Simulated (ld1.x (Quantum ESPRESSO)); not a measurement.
**Building the PAW potential for B (Z = 5) (PW91, scalar-relativistic).**

ld1.x (Quantum ESPRESSO) 7.5 was run on this input:

```
&input
   title='B', zed=5., rel=1, dft='PW91', iswitch=3,
   config='[He] 2s1 2p2 3d-2',
   nld=3, rlderiv=5.00, eminld=-3.0, emaxld=5.0, deld=0.02
 /
 &inputp
   pseudotype=3, lpaw=.true., tm=.true., lloc=-2, rcloc=4.25,
   nlcc=.true., new_core_ps=.true.,
   which_augfun='PSQ', rmatch_augfun_nc=.true.,
   file_pseudopw='B.UPF', file_wfcaegen='ae.wfc', file_wfcncgen='nc.wfc', file_beta='beta', file_chi='chi', file_wfcusgen='us.wfc'
 /
6
2S  1  0   1.00   0.00  1.35  1.55  0.0
2S  1  0   0.00   0.90  1.35  1.55  0.0
2P  2  1   2.00   0.00  4.05  4.60  0.0
2P  2  1   0.00   4.05  4.05  4.60  0.0
3D  3  2  -2.00  -0.10  3.75  4.40  0.0
3D  3  2  -2.00   2.50  3.75  4.40  0.0
 &test
   configts(1)='2s1 2p2'
 /
```

Command:

```bash
ld1.x < B.in > B.out
```

Resulting log (shortened: banner, matrices, multipoles, cross overlaps and the repeated all-electron block are left out):

```
Program LD1 v.7.5
     --------------------------- All-electron run ----------------------------

     B
     scalar relativistic calculation

     atomic number is  5.00
     dft =PW91   lsd =0 sic =0 latt =0  beta=0.20 tr2=1.0E-14
     Exchange-correlation= PW91
                           (   1   4   2   2   0   0   0)
     mesh =1059 r(mesh) = 101.04461 a.u. xmin = -7.00 dx = 0.01250
     1 Ry =  13.60569312 eV, c = 137.03599908

     n l     nl                  e(Ry)          e(Ha)          e(eV)
     1 0     1S 1( 2.00)       -13.3774        -6.6887      -182.0090
     2 0     2S 1( 1.00)        -0.7320        -0.3660        -9.9597
     2 1     2P 1( 2.00)        -0.3012        -0.1506        -4.0979

     final scf error:  6.3E-15 reached in  26 iterations

     Etot =     -48.825498 Ry,     -24.412749 Ha,    -664.304739 eV

     Ekin =      48.654356 Ry,      24.327178 Ha,     661.976240 eV
     Encl =    -112.772015 Ry,     -56.386008 Ha,   -1534.341435 eV
     Eh   =      22.844222 Ry,      11.422111 Ha,     310.811477 eV
     Exc  =      -7.552061 Ry,      -3.776030 Ha,    -102.751022 eV

     normalization and overlap integrals

     s(1S/1S) =  1.000000  <r> =   0.3290  <r2> =    0.1471  r(max) =   0.2103
     s(2S/2S) =  1.000000  <r> =   1.9363  <r2> =    4.5193  r(max) =   1.5152
     s(2P/2P) =  1.000000  <r> =   2.2480  <r2> =    6.5496  r(max) =   1.5536

     ------------------------ End of All-electron run ------------------------

     --------------------- Generating PAW atomic setup --------------------

      Generating local potential from pseudized AE potential:
      Matching radius rcloc =   4.2500
      Enforcing V''(0)=0 (lloc=-2)

      Local pseudo, rcloc= 4.223 Estimated cut-off energy=     1.89 Ry

      Computing core charge for nlcc:

       r > 0.66 : true rho core
      Core charge pseudized with two Bessel functions
      Integrated core pseudo-charge :   1.07
      Wfc-us  2S rcutus= 1.554  Estimated cut-off energy=    18.52 Ry
      Wfc-us  2S rcutus= 1.554  Estimated cut-off energy=    22.20 Ry
      Wfc-us  2P rcutus= 4.552  Estimated cut-off energy=     4.02 Ry
      Wfc-us  2P rcutus= 4.552  Estimated cut-off energy=     6.27 Ry
      Wfc-us  3D rcutus= 4.440  Estimated cut-off energy=    11.15 Ry
      Wfc-us  3D rcutus= 4.440  Estimated cut-off energy=     6.93 Ry

     Required augmentation: PSQ   radius:    4.600000
      Problem with multipole  3  1:  5  2 l3=  3      0.0000199
      Problem with multipole  4  1:  5  2 l3=  3      0.0000339
      Problem with multipole  5  2:  5  2 l3=  2      0.0000116
      Problem with multipole  5  2:  5  2 l3=  4      0.0001549
      Problem with multipole  5  2:  6  2 l3=  4     -0.0000789
      Problem with multipole  6  2:  6  2 l3=  4     -0.0000115

     Q pseudized with Bessel functions
     Expected ecutrho=     127.8974 due to l1=  0   l2=  2

     Estimated PAW energy =  -10.591989 Ryd

     ------------------- End of pseudopotential generation -------------------

     Computing logarithmic derivative in   4.99947
     Computing logarithmic derivative in   4.99947
     Computing the partial wave expansion
     R is outside the sphere for l=    0 j= 0.00
     R is outside the sphere for l=    0 j= 0.00
     R is outside the sphere for l=    1 j= 0.00
     R is outside the sphere for l=    1 j= 0.00
     R is outside the sphere for l=    2 j= 0.00
     R is outside the sphere for l=    2 j= 0.00

     ---------------------- Testing the pseudopotential ----------------------

     B
     scalar relativistic calculation

     atomic number is  5.00   valence charge is  3.00
     dft = SLA  PW   GGX  GGC   lsd =0 sic =0 latt =0  beta=0.20 tr2=1.0E-14
     mesh =1059 r(mesh) = 101.04461 xmin = -7.00 dx = 0.01250

     n l     nl             e AE (Ry)        e PS (Ry)    De AE-PS (Ry)
     1 0     2S   1( 1.00)       -0.73202       -0.73202       -0.00000
     2 1     2P   1( 2.00)       -0.30119       -0.30119       -0.00000

     eps = 2.1E-17  iter =  3

     Etot =     -48.825498 Ry,     -24.412749 Ha,    -664.304739 eV
     Etotps =   -10.591989 Ry,      -5.295995 Ha,    -144.111356 eV

     Ekin =       5.168355 Ry,       2.584177 Ha,      70.319046 eV
     Encl =     -12.086338 Ry,      -6.043169 Ha,    -164.443011 eV
     Ehrt =       3.878056 Ry,       1.939028 Ha,      52.763633 eV
     Ecxc =      -7.552061 Ry,      -3.776030 Ha,    -102.751023 eV
     (Ecc =      -1.866213 Ry,      -0.933106 Ha,     -25.391119 eV)

     ---------------------- End of pseudopotential test ----------------------
```

Generation and configuration tests took about 1.1 s on one core of a shared server CPU.

Transferability test of the new file with ld1.x, input:

```
&input
   title='B', zed=5., rel=1, dft='PW91', iswitch=2,
   config='[He] 2s1 2p2 3d-2'
 /
 &test
   file_pseudo='B.UPF', nconf=8,
   configts(1)='2s1 2p2',
   configts(2)='2s2 2p1',
   configts(3)='2s2 2p0',
   configts(4)='2s1 2p0',
   configts(5)='2s2 2p0.5',
   configts(6)='2s0 2p3',
   configts(7)='2s1 2p1',
   configts(8)='2s2 2p1.3'
 /
```

```bash
ld1.x < B.test.in > B.test.out
```

Pseudopotential blocks of its output, shortened (energy terms left out; the distinct warnings before each block abridged to one line each):

```
     ---------------------- Testing the pseudopotential ----------------------

     n l     nl             e AE (Ry)        e PS (Ry)    De AE-PS (Ry)
     1 0     2S   1( 1.00)       -0.73202       -0.73202       -0.00000
     2 1     2P   1( 2.00)       -0.30119       -0.30119       -0.00000

     eps = 3.3E-17  iter =  3

     Etot =     -48.825498 Ry,     -24.412749 Ha,    -664.304740 eV
     Etotps =   -10.591989 Ry,      -5.295995 Ha,    -144.111356 eV

     ---------------------- End of pseudopotential test ----------------------

          ---------------------- Testing the pseudopotential ----------------------

     n l     nl             e AE (Ry)        e PS (Ry)    De AE-PS (Ry)
     1 0     2S   1( 2.00)       -0.69727       -0.69334       -0.00393
     2 1     2P   1( 1.00)       -0.26844       -0.26473       -0.00371

     eps = 1.7E-15  iter =  9

     Etot =     -49.255460 Ry,     -24.627730 Ha,    -670.154671 eV
     Etotps =   -11.021779 Ry,      -5.510889 Ha,    -149.958942 eV
     dEtot_ae =      -0.429962 Ry
     dEtot_ps =      -0.429790 Ry,   Delta E=      -0.000172 Ry

     ---------------------- End of pseudopotential test ----------------------

          Warning: n=2, l=1 expected 0 nodes, found 1
     ---------------------- Testing the pseudopotential ----------------------

     n l     nl             e AE (Ry)        e PS (Ry)    De AE-PS (Ry)
     1 0     2S   1( 2.00)       -1.43743       -1.43729       -0.00013
     2 1     2P   1( 0.00)       -0.98586       -0.96416       -0.02170  !

     eps = 1.9E-15  iter = 13

     Etot =     -48.647741 Ry,     -24.323871 Ha,    -661.886241 eV
     Etotps =   -10.414228 Ry,      -5.207114 Ha,    -141.692787 eV
     dEtot_ae =       0.177756 Ry
     dEtot_ps =       0.177762 Ry,   Delta E=      -0.000005 Ry

     ---------------------- End of pseudopotential test ----------------------

          ---------------------- Testing the pseudopotential ----------------------

     n l     nl             e AE (Ry)        e PS (Ry)    De AE-PS (Ry)
     1 0     2S   1( 1.00)       -2.31644       -2.31612       -0.00033
     2 1     2P   1( 0.00)       -1.87587       -1.77150       -0.10436  !

     eps = 2.1E-15  iter = 11

     Etot =     -46.775885 Ry,     -23.387942 Ha,    -636.418333 eV
     Etotps =    -8.542657 Ry,      -4.271328 Ha,    -116.228765 eV
     dEtot_ae =       2.049613 Ry
     dEtot_ps =       2.049333 Ry,   Delta E=       0.000280 Ry

     ---------------------- End of pseudopotential test ----------------------

          ---------------------- Testing the pseudopotential ----------------------

     n l     nl             e AE (Ry)        e PS (Ry)    De AE-PS (Ry)
     1 0     2S   1( 2.00)       -1.04188       -1.05302        0.01113  !
     2 1     2P   1( 0.50)       -0.59808       -0.60434        0.00626  !

     eps = 1.9E-15  iter =  9

     Etot =     -49.041485 Ry,     -24.520742 Ha,    -667.243394 eV
     Etotps =   -10.805846 Ry,      -5.402923 Ha,    -147.021027 eV
     dEtot_ae =      -0.215987 Ry
     dEtot_ps =      -0.213857 Ry,   Delta E=      -0.002130 Ry

     ---------------------- End of pseudopotential test ----------------------

          ---------------------- Testing the pseudopotential ----------------------

     n l     nl             e AE (Ry)        e PS (Ry)    De AE-PS (Ry)
     1 0     2S   1( 0.00)       -0.76102       -0.77003        0.00901  !
     2 1     2P   1( 3.00)       -0.32924       -0.33741        0.00817  !

     eps = 9.1E-15  iter = 10

     Etot =     -48.394118 Ry,     -24.197059 Ha,    -658.435514 eV
     Etotps =   -10.160230 Ry,      -5.080115 Ha,    -138.236967 eV
     dEtot_ae =       0.431380 Ry
     dEtot_ps =       0.431760 Ry,   Delta E=      -0.000379 Ry

     ---------------------- End of pseudopotential test ----------------------

          Warning: n=1, l=0 expected 0 nodes, found 1
     ---------------------- Testing the pseudopotential ----------------------

     n l     nl             e AE (Ry)        e PS (Ry)    De AE-PS (Ry)
     1 0     2S   1( 1.00)       -1.44372       -1.49754        0.05382  !
     2 1     2P   1( 1.00)       -0.99299       -1.02027        0.02729  !

     eps = 5.4E-15  iter =  9

     Etot =     -48.196571 Ry,     -24.098285 Ha,    -655.747748 eV
     Etotps =    -9.938809 Ry,      -4.969404 Ha,    -135.224385 eV
     dEtot_ae =       0.628927 Ry
     dEtot_ps =       0.653180 Ry,   Delta E=      -0.024253 Ry

     ---------------------- End of pseudopotential test ----------------------

          ---------------------- Testing the pseudopotential ----------------------

     n l     nl             e AE (Ry)        e PS (Ry)    De AE-PS (Ry)
     1 0     2S   1( 2.00)       -0.52192       -0.50414       -0.01778  !
     2 1     2P   1( 1.30)       -0.10452       -0.08629       -0.01823  !

     eps = 1.7E-15  iter = 14

     Etot =     -49.310669 Ry,     -24.655334 Ha,    -670.905824 eV
     Etotps =   -11.073644 Ry,      -5.536822 Ha,    -150.664606 eV
     dEtot_ae =      -0.485171 Ry
     dEtot_ps =      -0.481655 Ry,   Delta E=      -0.003516 Ry

     ---------------------- End of pseudopotential test ----------------------
```
